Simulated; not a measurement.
Reactions of CH9NSi3, SMILES `[SiH3]N=C[SiH2][SiH3]`.

Isolated molecules relaxed with PBE0-D4/def2-TZVP; ΔE leaves out vibrations. CBS: MP2 limit from def2 TZ/QZ plus the TZ coupled-cluster correction, frozen cores. This one scheme is used for every species, atoms too. Double bonds are as drawn, so ΔE can hold a change between cis and trans. No spin–orbit coupling; open shells (•) take unrestricted orbitals. Spin–orbit coupling would lower the free atoms: a little for C, Si. One conformer a species, not always the lowest.

Task: Order these by ΔE at CCSD(T)/CBS, lowest first. (Estimate.)
A. `[SiH3]/N=C\[SiH2][SiH3]` + H₂O → `O/C=N/[SiH3]` + disilane
B. `[SiH3]/N=C\[SiH2][SiH3]` + `C=N` → `C=N/C=N/[SiH3]` + disilane
C. `[SiH3]/N=C\[SiH2][SiH3]` → C• + 9 H• + N• + 3 Si•
D. `[SiH3]/N=C\[SiH2][SiH3]` → `[SiH3]C1[SiH2]N[SiH2]1`
E. `[SiH3]/N=C\[SiH2][SiH3]` → `N[SiH]1C[SiH2][SiH2]1`
F. `[SiH3]/N=C\[SiH2][SiH3]` → `N[Si@@H]1[SiH2][C@H]1[SiH3]`

Result: D (-58.3 kcal/mol), E (-39.9 kcal/mol), F (-20.8 kcal/mol), A (-6.4 kcal/mol), B (-3.8 kcal/mol), C (+1074.9 kcal/mol).

Largest T1 diagnostic: 0.015, for `C=N/C=N/[SiH3]`.

Wall-clock times of runs on species here (3 to 14 atoms): PBE0-D4/def2-TZVP vibrational analysis (4 runs), 0.8 s to 2.1 min each on 2 threads; PBE0-D4/def2-TZVP relaxation (9 runs), 0.8 to 63 s each on 2 to 4 threads. They ran on various Arm Neoverse and Intel Xeon processors (where recorded). Some hosts were shared, and the program was a development build.
